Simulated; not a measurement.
Input:

Input:
```yaml
crystal:
  periodic: [false, false, false]
  atoms:
    - {symbol: C, position_ang: [-0.00000000, -0.00000000, -1.36999048]}
    - {symbol: C, position_ang: [-0.00000000, -0.00000000, -0.00255813]}
    - {symbol: N, position_ang: [0.00000000, 0.00000000, 1.17647024]}
basis:
  gaussian:
    orbitals: def2-TZVPD
hamiltonian:
  xc: {name: PBE0}
total_charge: 1
```

Task: Which total energy does the run end on?

Result: -130.22594 Eh (PBE0/def2-TZVPD). The basis has 111 functions.
